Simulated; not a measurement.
nido-2,3-C2B4H8 (SiH3 for H, site b on B) (C2H10B4Si). Total charge 0; singlet. Geometry PBE-D4/def2-SVP.

```xyz
17

B     1.4127    0.4506    0.3435
B    -1.2978    0.7872   -0.0735
B     0.0497   -0.3028   -0.5565
B    -0.1580    0.1123    1.1252
C     0.7591    1.6055    1.1097
C    -0.6445    1.7798    0.8937
Si   -0.0389   -2.1025   -1.4621
H     1.2309    2.0688    1.9916
H     2.4989   -0.0472    0.5123
H    -2.4707    0.5692   -0.2546
H     0.4770   -2.0358   -2.8779
H    -1.4597   -2.5985   -1.5163
H     0.7910   -3.1153   -0.7198
H    -0.3902   -0.5876    2.0772
H    -1.2312    2.3748    1.6125
H     1.1328    0.4109   -0.9638
H    -0.6612    0.6305   -1.2413
```

Another isomer (singlet) lies 0.06 eV lower at PBE0-D4/def2-TZVP; other spin states weren't run for this one.

Task: Estimate the orbital energies around the gap (eV) with LDA (SPW92)/def2-TZVP, PBE-D4/def2-TZVP, PBE0-D4/def2-SVP, PBE0-D4/def2-TZVP, CAM-B3LYP-D4/def2-TZVP.

Result: 
```json
{"orbital": "HOMO−13", "LDA (SPW92)/def2-TZVP": "-13.45", "PBE-D4/def2-TZVP": "-13.37", "PBE0-D4/def2-SVP": "-15.19", "PBE0-D4/def2-TZVP": "-15.21", "CAM-B3LYP-D4/def2-TZVP": "-16.87"}
{"orbital": "HOMO−12", "LDA (SPW92)/def2-TZVP": "-12.74", "PBE-D4/def2-TZVP": "-12.73", "PBE0-D4/def2-SVP": "-14.40", "PBE0-D4/def2-TZVP": "-14.47", "CAM-B3LYP-D4/def2-TZVP": "-16.00"}
{"orbital": "HOMO−11", "LDA (SPW92)/def2-TZVP": "-12.73", "PBE-D4/def2-TZVP": "-12.66", "PBE0-D4/def2-SVP": "-14.37", "PBE0-D4/def2-TZVP": "-14.40", "CAM-B3LYP-D4/def2-TZVP": "-16.00"}
{"orbital": "HOMO−10", "LDA (SPW92)/def2-TZVP": "-11.74", "PBE-D4/def2-TZVP": "-11.66", "PBE0-D4/def2-SVP": "-13.32", "PBE0-D4/def2-TZVP": "-13.35", "CAM-B3LYP-D4/def2-TZVP": "-14.89"}
{"orbital": "HOMO−9", "LDA (SPW92)/def2-TZVP": "-10.72", "PBE-D4/def2-TZVP": "-10.65", "PBE0-D4/def2-SVP": "-12.25", "PBE0-D4/def2-TZVP": "-12.31", "CAM-B3LYP-D4/def2-TZVP": "-13.83"}
{"orbital": "HOMO−8", "LDA (SPW92)/def2-TZVP": "-9.42", "PBE-D4/def2-TZVP": "-9.35", "PBE0-D4/def2-SVP": "-10.75", "PBE0-D4/def2-TZVP": "-10.72", "CAM-B3LYP-D4/def2-TZVP": "-12.12"}
{"orbital": "HOMO−7", "LDA (SPW92)/def2-TZVP": "-9.17", "PBE-D4/def2-TZVP": "-9.09", "PBE0-D4/def2-SVP": "-10.49", "PBE0-D4/def2-TZVP": "-10.50", "CAM-B3LYP-D4/def2-TZVP": "-11.95"}
{"orbital": "HOMO−6", "LDA (SPW92)/def2-TZVP": "-8.83", "PBE-D4/def2-TZVP": "-8.73", "PBE0-D4/def2-SVP": "-10.05", "PBE0-D4/def2-TZVP": "-10.06", "CAM-B3LYP-D4/def2-TZVP": "-11.52"}
{"orbital": "HOMO−5", "LDA (SPW92)/def2-TZVP": "-8.66", "PBE-D4/def2-TZVP": "-8.64", "PBE0-D4/def2-SVP": "-10.01", "PBE0-D4/def2-TZVP": "-10.05", "CAM-B3LYP-D4/def2-TZVP": "-11.46"}
{"orbital": "HOMO−4", "LDA (SPW92)/def2-TZVP": "-8.31", "PBE-D4/def2-TZVP": "-8.24", "PBE0-D4/def2-SVP": "-9.53", "PBE0-D4/def2-TZVP": "-9.56", "CAM-B3LYP-D4/def2-TZVP": "-10.99"}
{"orbital": "HOMO−3", "LDA (SPW92)/def2-TZVP": "-8.26", "PBE-D4/def2-TZVP": "-8.21", "PBE0-D4/def2-SVP": "-9.50", "PBE0-D4/def2-TZVP": "-9.52", "CAM-B3LYP-D4/def2-TZVP": "-10.93"}
{"orbital": "HOMO−2", "LDA (SPW92)/def2-TZVP": "-8.06", "PBE-D4/def2-TZVP": "-8.01", "PBE0-D4/def2-SVP": "-9.22", "PBE0-D4/def2-TZVP": "-9.23", "CAM-B3LYP-D4/def2-TZVP": "-10.55"}
{"orbital": "HOMO−1", "LDA (SPW92)/def2-TZVP": "-7.60", "PBE-D4/def2-TZVP": "-7.50", "PBE0-D4/def2-SVP": "-8.74", "PBE0-D4/def2-TZVP": "-8.73", "CAM-B3LYP-D4/def2-TZVP": "-10.09"}
{"orbital": "HOMO", "LDA (SPW92)/def2-TZVP": "-6.85", "PBE-D4/def2-TZVP": "-6.69", "PBE0-D4/def2-SVP": "-7.72", "PBE0-D4/def2-TZVP": "-7.71", "CAM-B3LYP-D4/def2-TZVP": "-8.92"}
{"orbital": "LUMO", "LDA (SPW92)/def2-TZVP": "-1.79", "PBE-D4/def2-TZVP": "-1.60", "PBE0-D4/def2-SVP": "-0.60", "PBE0-D4/def2-TZVP": "-0.66", "CAM-B3LYP-D4/def2-TZVP": "0.47"}
{"orbital": "LUMO+1", "LDA (SPW92)/def2-TZVP": "-1.59", "PBE-D4/def2-TZVP": "-1.37", "PBE0-D4/def2-SVP": "-0.38", "PBE0-D4/def2-TZVP": "-0.46", "CAM-B3LYP-D4/def2-TZVP": "0.68"}
{"orbital": "LUMO+2", "LDA (SPW92)/def2-TZVP": "-0.31", "PBE-D4/def2-TZVP": "-0.13", "PBE0-D4/def2-SVP": "1.06", "PBE0-D4/def2-TZVP": "0.67", "CAM-B3LYP-D4/def2-TZVP": "1.50"}
{"orbital": "LUMO+3", "LDA (SPW92)/def2-TZVP": "-0.18", "PBE-D4/def2-TZVP": "-0.02", "PBE0-D4/def2-SVP": "1.28", "PBE0-D4/def2-TZVP": "0.82", "CAM-B3LYP-D4/def2-TZVP": "1.61"}
{"orbital": "LUMO+4", "LDA (SPW92)/def2-TZVP": "-0.01", "PBE-D4/def2-TZVP": "0.15", "PBE0-D4/def2-SVP": "1.78", "PBE0-D4/def2-TZVP": "0.89", "CAM-B3LYP-D4/def2-TZVP": "1.86"}
{"orbital": "LUMO+5", "LDA (SPW92)/def2-TZVP": "0.27", "PBE-D4/def2-TZVP": "0.44", "PBE0-D4/def2-SVP": "1.93", "PBE0-D4/def2-TZVP": "1.19", "CAM-B3LYP-D4/def2-TZVP": "1.98"}
```

Time and hardware: 5 timed runs behind this (inputs of 17 atoms) took 2.3 to 6.5 s of wall time each (median 4.9 s), on 4 threads of Arm Neoverse V1. Among them: PBE0-D4/def2-SVP single point, 2.3 s; PBE-D4/def2-TZVP single point, 4.9 s; CAM-B3LYP-D4/def2-TZVP single point, 6.5 s; PBE0-D4/def2-TZVP single point, 6.5 s. Launch command: `dft run in.yaml --threads 4 --pin off --events-out ev --progress --plain --max-ram 4787MiB`. This isn't a like-for-like benchmark. The hosts were shared with other jobs. The program was a development build.
